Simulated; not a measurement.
Species: Sm5+. Configuration: [Xe] 4f3. Method: Dirac Kohn-Sham, relativistic LDA (MacDonald-Vosko exchange, VWN5 correlation), spin-unpolarised, spherical densities, finite nucleus; open shells fill j = l - 1/2 first; Fermi nuclear charge, rms radius 5.0819 fm; computed with a radial shooting solver on a logarithmic mesh with Libxc functionals.

Normalised radial functions P(r) = r R(r) (large component), r in bohr:

```
   r/bohr * 4f7/2 (the largest magnitude, 1.12, reaches the edge; | marks zero)
 0.001633 *
 0.001886 *
 0.002178 *
 0.002495 *
 0.002882 *
 0.003328 *
 0.003813 *
 0.004404 *
 0.005045 *
 0.005827 *
 0.006729 *
 0.007709 *
 0.008903 *
  0.01028 *
  0.01178 *
   0.0136 *
  0.01571 *
    0.018 *
  0.02079 *
  0.02401 *
  0.02751 *
  0.03177 *
  0.03669 *
  0.04203 *
  0.04854 *
  0.05606 |*
  0.06423 |*
  0.07417 |*
  0.08498 | *
  0.09814 |  *
   0.1133 |    *
   0.1299 |      *
     0.15 |         *
   0.1732 |            *
   0.1984 |                 *
   0.2292 |                      *
   0.2647 |                            *
   0.3032 |                                   *
   0.3502 |                                         *
   0.4044 |                                               *
   0.4633 |                                                   *
   0.5351 |                                                      *
    0.618 |                                                      *
    0.708 |                                                    *
   0.8176 |                                                *
   0.9443 |                                          *
    1.082 |                                    *
    1.249 |                             *
    1.431 |                      *
    1.653 |               *
    1.909 |          *
    2.187 |      *
    2.526 |   *
    2.917 | *
    3.342 |*
     3.86 *
    4.458 *
    5.107 *
    5.898 *
```

4f7/2 (empty): eigenvalue -73.661 eV, 0 radial nodes, <r> = 0.803 bohr, 90 % of the charge inside 1.31 bohr.

The run behind this took 0.15 s on one thread (processor not recorded).
